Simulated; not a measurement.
## Abstraction of Br: C2H2BrF + BCl2 → C2H2F + BBrCl2

Species: C2H2BrF `C=C(F)Br`, singlet; BCl2 `Cl[B]Cl`, doublet; C2H2F `C=[C]F`, doublet; BBrCl2 (bromodichloroborane) `ClB(Cl)Br`, singlet. A radical takes Br: the energy is the difference in strength between the C–Br bond broken and the B–Br bond made.

Shapes, held fixed at every level: PBE0-D4/def2-TZVP. Programs: an electronic-structure code. Electronic energies: no zero-point or thermal term.

Question: Estimate ΔE of this reaction.

Answer: B2PLYP/def2-TZVPP gives ΔE = -82.3 kJ/mol; the levels span -121.9 to -77.2. The median of the levels is -82.6. No measured value is set beside it here. Spin contamination: C2H2F (⟨S²⟩ up to 0.93). Open shells run unrestricted. Relativity is left out for Br. Outer-core shells of Br are correlated, in sets that cover them unevenly. Core time is wall time times threads, on shared x86 and Arm servers, and rough.

```tsv
level	kind	ΔE (kJ/mol)	core time (sum over the molecules)
HF/def2-SVP	Hartree–Fock	-121.9	–
HF/def2-TZVPP	Hartree–Fock	-106.6	–
PBE-D4/def2-TZVPP	GGA	-77.2	17 s
r2SCAN-D4/def2-TZVPP	meta-GGA	-82.6	33 s
B3LYP-D4/def2-TZVPP	global hybrid	-82.9	27 s
PBE0-D4/def2-TZVPP	global hybrid	-82.3	21 s
B2PLYP/def2-TZVPP	double hybrid	-82.3	44 s
```

Cost: 31 timed runs behind this (inputs of 3 to 6 atoms) took 0.8 to 44 s of wall time each (median 4.5 s), on 2 threads of AMD EPYC 7R13 (where recorded), plus one NVIDIA H100 GPU for 2 of the runs. Some hosts and some GPUs were shared with other jobs. The program was a development build.
